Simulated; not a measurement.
Several starts with the same atoms were relaxed. Disilazane, drawn as [SiH3]N[SiH3]. Multiplicity 1 throughout.

Each start was first relaxed at a cheaper level, as named. Atoms are numbered as in the pre-relaxed start A:

```xyz
10

Si     1.5310    -0.1287     0.3693
N     -1.5567     0.3490    -0.0642
Si     0.0451     0.6807    -1.3260
H      2.7356    -0.8211    -0.2007
H      2.0592     0.9207     1.3098
H      0.8481    -1.1352     1.2786
H     -0.1273    -0.7654    -1.8228
H     -1.4278    -0.4833     0.5218
H     -2.4091     0.2304    -0.6184
H     -1.6983     1.1533     0.5525
```
Charge 0, spin multiplicity 1.

The numbers are results of frozen-core MP2/def2-TZVP, restricted as run, not measurements.

```json
[
 {"": "A", "start": "positions of N2 and Si3 exchanged; pre-relaxed with PBE/def2-TZVP", "first stationary point": "minimum", "final structure": "[NH3+][SiH-][SiH3]", "point group": "C1", "ΔE (kcal/mol)": "51.5"},
 {"": "B", "start": "all coordinates scaled by 1.25; pre-relaxed with PBE/def2-TZVP", "first stationary point": "minimum", "final structure": "same bonds", "point group": "Cs", "ΔE (kcal/mol)": "0.0"},
 {"": "C", "start": "every atom displaced at random, sigma 0.10 A; pre-relaxed with PBE/def2-TZVP", "first stationary point": "minimum", "final structure": "same bonds", "point group": "Cs", "ΔE (kcal/mol)": "0.0"}
]
```

ΔE is the electronic energy of the final structure above the lowest one found. Bonds are judged by distance (1.2 times the sum of covalent radii, 1.32 for bridging hydrogen, 1.5 where pieces are held stiffly; atoms across a flat four-ring of two O, N, S or halogen bridges, and doubly bridged s-block atoms, are not joined). These are local relaxations, not a global search.
